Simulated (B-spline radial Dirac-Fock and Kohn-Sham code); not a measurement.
# 6p1/2 photoionisation of Es³⁺ near threshold

System: Es³⁺ in the configuration [Rn] 5f9 6d1 (an excited configuration). The computed 6p1/2 threshold is 73.32 eV; without correlation, outer thresholds are uncertain by 1 to 2 eV. With an open shell the threshold is an average over the terms of the final ion.

These are calculated numbers from an atomic code on a B-spline grid; the model is independent-particle photoionisation in a Dirac-Hartree-Slater potential with a Latter tail, all multipoles, thresholds from Dirac-Fock ΔSCF. Interchannel coupling and autoionising resonances are not included, so magnitudes near threshold are approximate.

Q: How do σ and β run from threshold to 400 eV kinetic energy?

A: The cross section shows no minimum in this range. It is largest at the lowest energy, 1.41 Mb. β ranges from 0.00 (at 400.0 eV) to 1.96.

```
kinetic energy (eV)   σ (Mb)     β
                1.5     1.41  1.95
                1.9     1.38  1.95
                2.3     1.36  1.96
                2.9     1.33  1.96
                3.7     1.29  1.96
                4.6     1.24  1.96
                5.7     1.19  1.96
                7.2     1.12  1.95
                9.0     1.05  1.94
               11.2    0.973  1.93
               14.0    0.884  1.92
               17.5    0.771  1.90
               21.9    0.665  1.86
               27.4    0.568  1.82
               34.2    0.470  1.77
               42.8    0.376  1.70
               53.5    0.289  1.61
               66.9    0.214  1.50
               83.7    0.152  1.35
              104.7    0.104  1.17
              130.9   0.0698  0.96
              163.6   0.0458  0.73
              204.6   0.0299  0.49
              255.8   0.0196  0.24
              319.9   0.0130  0.06
              400.0  0.00886  0.00
```
